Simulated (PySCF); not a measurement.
**Removal energies of Fr⁵¹⁺ from EOM-IP-GCCSD**

Reference: closed-shell Fr⁵¹⁺, [Kr]; one electron is removed. Calculated with PySCF 2.14, two-component X2C-1e with screened spin-orbit coupling, an even-tempered Gaussian basis (18 s from 3.3 bohr⁻², ratio 2.6; 16 p from 4.3 bohr⁻², ratio 2.6; 11 d from 4.3 bohr⁻², ratio 2.6; 5 f from 4.4 bohr⁻², ratio 2.8); frozen [Ar] 3d10; the 114 highest virtual spinors dropped; of the others 74 kept and the rest restored at second order. No Breit or QED terms. Binding energies in eV.

```
level  Koopmans
4p1/2    3275.0
4p3/2    3048.7
```

**Question.** How does correlation move these levels?

**Answer.** 4p1/2: second order 3275.0, EOM-CCSD 3275.0; 4p3/2: second order 3049.8, EOM-CCSD 3049.9.

For comparison, the ionisation energy of Fr⁵¹⁺ is 3049 ± 4 eV (theoretical estimate listed by NIST; NIST Atomic Spectra Database, ionization energies).

Timing: the PySCF run behind this needed 2.2 s of wall time on one thread of Arm Neoverse V2. The host was shared, so the time is rough. Work shared with other runs, such as the integrals, isn't counted.
